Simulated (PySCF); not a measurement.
BrCs, septet, at the geometry of the source list (a higher spin typed on purpose: for a closed-shell molecule this is an excited state) (core potentials on Cs).

Here is a job for PySCF.
```python
from pyscf import gto, scf

mol = gto.M(
    atom='''
Cs   -1.02520000   -0.71830000   -0.87230000
Br    1.02520000    0.71830000    0.87230000
''',
    basis='def2-sv(p)',
    ecp={'Cs': 'def2-sv(p)'},
    spin=6,
    verbose=4,
)

mf = scf.ROHF(mol)
mf.kernel()
```

Task: What does this run give for the nuclear repulsion energy and the number of basis functions?

Result: 
```
Item                            Value
-------------------------  ----------
nuclear repulsion energy   54.6260 Eh
number of basis functions          56
```

Neither value depends on the state on which the SCF converged: the first follows from the geometry and the nuclear charges (on Cs, the charge left by the core potential), the second from the basis set.
